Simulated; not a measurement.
The californium ion Cf66+, 32 electrons, occupied as [Ar] 3d10 4s2 4p2 (the NIST ground configuration).

All-electron calculation, Dirac Kohn-Sham, PBE, spin-unpolarised, spherical densities, finite nucleus; open shells fill j = l - 1/2 first; Fermi nuclear charge, rms radius 5.84 fm (estimated from 0.836 A^(1/3) + 0.57 fm). Program: a radial shooting solver on a logarithmic mesh with Libxc functionals.

Energy parts (eV):
part                       energy
total                  -794855.56
kinetic                1035214.18
electron-nucleus      -1943430.90
Hartree                 123428.53
exchange-correlation    -10067.37

Orbitals (lengths in bohr, moments of r in powers of bohr; r(90%) holds 90 % of the orbital's charge):
orbital,occ.,eigenvalue (eV),<r^4>,r(90%)
1s1/2,2,-139364.2,1.392e-07,0.0231
2s1/2,2,-30056.91,0.00001808,0.0812
2p1/2,2,-29243.21,0.00001008,0.0699
2p3/2,4,-23956.55,0.00002125,0.0845
3s1/2,2,-10648.17,0.0005982,0.194
3p1/2,2,-10283.19,0.0004954,0.186
3p3/2,4,-8993.665,0.0008257,0.211
3d3/2,4,-8439.203,0.0005002,0.187
3d5/2,6,-8182.900,0.0005758,0.194
4s1/2,2,-5236.469,0.008184,0.370
4p1/2,2,-5073.772,0.007748,0.366
4p3/2,0,-4620.781,0.01123,0.401
4d3/2,0,-4381.419,0.009618,0.388
4d5/2,0,-4289.424,0.01055,0.397
5s1/2,0,-3109.330,0.06065,0.605

The highest occupied level is 4p1/2 at -5073.8 eV. The density falls to 0.001 e/bohr^3 at r = 0.68 bohr.

Cost: the run behind this took 0.08 s of wall time on one thread (processor not recorded).
